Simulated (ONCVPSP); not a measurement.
## How hard is this cadmium ONCV potential?

Cd (Z = 48), optimised norm-conserving Vanderbilt (ONCV), made with ONCVPSP 4.0.1 (LDA (Perdew-Zunger), scalar-relativistic). Core [Ar] 3d10, reference 4s2 4p6 4d10 5s1 5p1. Waves: 4s+5s: rc 1.55 bohr, ncon 4, nbas 8, qcut 7 1/bohr, 2 projectors; 4p+5p: rc 1.45 bohr, ncon 4, nbas 8, qcut 10.7 1/bohr, 2 projectors; 4d: rc 1.25 bohr, ncon 4, nbas 9, qcut 7.2 1/bohr, 1 projector. Local part: polynomial inside 1.00 bohr (lpopt 5, dvloc0 2 Ha). Core correction: Teter function fitted to the true core (icmod 2), fcfact 1.18.

Question: For each optimised wave give the share of its norm inside rc, the residual kinetic energy above qcut (Ha) and the cutoffs (Ha) for errors of 10, 1, 0.1 and 0.01 mHa per electron.

Answer:

```
wave  norm inside rc  residual KE  10 mHa  1 mHa  0.1 mHa  0.01 mHa
  4s           0.973      3.5e-05     7.8   18.2     22.6      61.2
  5s           0.079      6.0e-05     6.6   17.9     23.4      58.7
  4p           0.911      4.8e-08    15.5   28.5     39.2      45.8
  5p           0.020      2.0e-08    10.5   15.2     31.2      41.6
  4d           0.561      8.7e-03    25.5  100.3    191.0     236.3
```

The occupied waves need 100 Ha and 191 Ha for 1 and 0.1 mHa.

Timing: the ONCVPSP run behind this took 6 s (wall time) on one thread (processor not recorded).
